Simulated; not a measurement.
A set of 12 reactions (substitution), with CCSD(T)/CBS values in kJ/mol:

```
                                                                             reaction    ΔE
                                            `CC[Si]OC` + `CNN` → `CN(C)N` + `CO[Si]C`  -3.6
                                           `O=COCC1CO1` + CH₃OH → `COCOC=O` + `C1CO1`  31.3
                                `[CH3][GeH2][CH2]S` + NH₃ → `[CH3][GeH2][CH2]N` + H₂S  41.3
                           `CO[SiH2]C#N` + `[SH][GeH3]` → `N#C[S][GeH3]` + `CO[SiH3]`  80.7
                                                    `C#CSCO` + `BN` → `BNCO` + `C#CS`  10.9
                                               `CC(C)=CF` + HCl → `C/C(Cl)=C/F` + CH₄  25.8
                           `O=C(S)N[SiH3]` + `O=C[SeH]` → `O=C[Se]C(=O)S` + `N[SiH3]`  49.0
                                               `CCC(F)(F)F` + HI → `FC(F)(F)CI` + CH₄  14.2
`[CH3][AlH][SiH](C)S` + `[F][In]([F])[SH]` → `C[S][In]([F])[F]` + `[CH3][AlH][SiH2]S`  56.4
                `CN([SiH3])[SiH2]Cl` + `OC[SiH2]O` → `COC[SiH2]O` + `[SiH3]N[SiH2]Cl`   2.0
                              `CCC(C)(CC)CC` + `N=C(O)F` → `C/N=C(/O)F` + `CCC(CC)CC`  36.9
                                          `CCC(F)(F)F` + CH₃NH₂ → `CNCC(F)(F)F` + CH₄  22.9
```

Gas-phase electronic energies from the program, PBE0-D4/def2-TZVP geometries. CCSD(T)/CBS is the MP2 limit (def2-TZVPP, def2-QZVPP) plus CCSD(T) − MP2 in def2-TZVPP, frozen cores. This one scheme is used for every species. Double bonds are as drawn, so ΔE can hold a change between cis and trans. Functionals use def2-TZVPP. B3LYP here is the variant with VWN-RPA as its local correlation; programs differ in this. def2 core potentials past Kr. For Ge, I, In, Se outer-core shells are correlated without core-valence functions, which leaves a few kJ/mol of doubt a bond. Scalar relativity is left out up to krypton. One conformer a species, not always the lowest.

Give the mean, mean absolute and largest difference (level minus CCSD(T)/CBS, kJ/mol) for: PBE0-D4, ωB97X-V, ωB97M-V, PBE, r2SCAN, PBE0, B3LYP, MP2/def2-TZVPP, SCS-MP2/def2-TZVPP, CCSD/def2-TZVPP, HF/def2-QZVPP, MP2/def2-QZVPP, SCS-MP2/def2-QZVPP, HF/CBS(def2). (An estimate is asked.)

Computed: 
```json
{"level": "PBE0-D4", "mean": "-1.6", "mean absolute": "3.7", "largest": "-12.3"}
{"level": "ωB97X-V", "mean": "-1.3", "mean absolute": "4.4", "largest": "11.5"}
{"level": "ωB97M-V", "mean": "-0.2", "mean absolute": "2.8", "largest": "7.4"}
{"level": "PBE", "mean": "-5.8", "mean absolute": "6.9", "largest": "-19.4"}
{"level": "r2SCAN", "mean": "-3.4", "mean absolute": "4.8", "largest": "-11.6"}
{"level": "PBE0", "mean": "-2.7", "mean absolute": "5.0", "largest": "-15.5"}
{"level": "B3LYP", "mean": "-5.5", "mean absolute": "6.8", "largest": "-25.0"}
{"level": "MP2/def2-TZVPP", "mean": "0.3", "mean absolute": "2.4", "largest": "6.1"}
{"level": "SCS-MP2/def2-TZVPP", "mean": "-1.3", "mean absolute": "1.5", "largest": "-3.7"}
{"level": "CCSD/def2-TZVPP", "mean": "0.2", "mean absolute": "4.0", "largest": "8.7"}
{"level": "HF/def2-QZVPP", "mean": "-1.3", "mean absolute": "11.1", "largest": "31.7"}
{"level": "MP2/def2-QZVPP", "mean": "0.6", "mean absolute": "3.0", "largest": "5.5"}
{"level": "SCS-MP2/def2-QZVPP", "mean": "-0.9", "mean absolute": "1.0", "largest": "-2.3"}
{"level": "HF/CBS(def2)", "mean": "-1.3", "mean absolute": "11.1", "largest": "31.7"}
```

The largest T1 diagnostic in the set is 0.017, for `O=C[Se]C(=O)S` (customary mark 0.02).

CCSD(T)/CBS is a level of theory with its own doubt, and the functionals carry their triple-zeta basis error, so these figures describe this set and don't rank the functionals.

Wall-clock times of runs on species here (2 to 26 atoms): PBE0-D4/def2-TZVPP single point (45 runs), 0.2 to 10 s each on 2 to 6 threads, plus one NVIDIA H100 GPU for 4 of the runs; wB97X-V/def2-TZVPP single point (45 runs), 0.45 to 13 s each on 2 to 6 threads, plus one NVIDIA H100 GPU for 4 of the runs; wB97M-V/def2-TZVPP single point (45 runs), 0.7 to 18 s each on 2 to 6 threads, plus one NVIDIA H100 GPU for 4 of the runs; MP2/def2-QZVPP single point (34 runs), 4 to 46 s each on 2 to 6 threads, plus one NVIDIA H100 GPU for 5 of the runs; PBE0-D4/def2-TZVP relaxation (45 runs), 0.6 s to 1.7 min each on 2 to 6 threads, plus one NVIDIA H100 GPU for 7 of the runs; PBE0-D4/def2-TZVP vibrational analysis (34 runs), 1.5 s to 3.6 min each on 2 to 4 threads, plus one NVIDIA H100 GPU for 2 of the runs. They ran on various AMD EPYC, Arm Neoverse and Intel Xeon processors (where recorded). Some hosts and some GPUs were shared, and the program was a development build.
